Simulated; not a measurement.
The numbers below are computed, except where a source is named.
Problem. Ionisation of the californium ion Cf2+, [Rn] 5f10, to [Rn] 5f9 as the strength of local exchange is varied. Code: a radial shooting solver on a logarithmic mesh with Libxc functionals. Model: Dirac Kohn-Sham, Slater X-alpha exchange (alpha = 2/3 is LDA exchange), no correlation, spin-unpolarised, spherical densities, point nucleus; open shells fill j = l - 1/2 first.

alpha  E(Cf2+) (hartree)  exchange (hartree)  IE (eV)  -e of the level emptied (eV)  <r> of it (bohr)
0.559        -32999.1599           -428.6475   20.535                13.889 (5f7/2)             1.256
0.651        -33069.7867           -500.3286   22.534                15.643 (5f7/2)             1.225
0.667        -33082.0860           -512.8273   22.893                15.960 (5f7/2)             1.220
0.683        -33094.3901           -525.3356   23.255                16.282 (5f7/2)             1.215
0.788        -33175.2559           -607.6592   25.708                18.479 (5f7/2)             1.184
0.863        -33233.1445           -666.7142   27.540                20.140 (5f7/2)             1.164
1.017        -33352.3409           -788.6315   31.502                23.770 (5f7/2)             1.128
x            -33363.9747           -800.5538   31.902                24.139 (5f7/2)             1.124

Which alpha was used in the last row?

Solution. alpha = 1.032. NIST Atomic Spectra Database: 22.4 +/- 0.4 eV (semi-empirical). The Delta-SCF value meets it near alpha = 0.64. Spin polarisation and multiplet splitting are left out, so open shells lie too high by an amount that depends on their filling.

Beside tabulated values, note that spin-unpolarised runs miss the spin-polarisation part of the exchange energy of open shells.

Cost: 16 timed runs behind this took 0.29 to 0.32 s of wall time each (median 0.3 s), on one thread (processor not recorded).
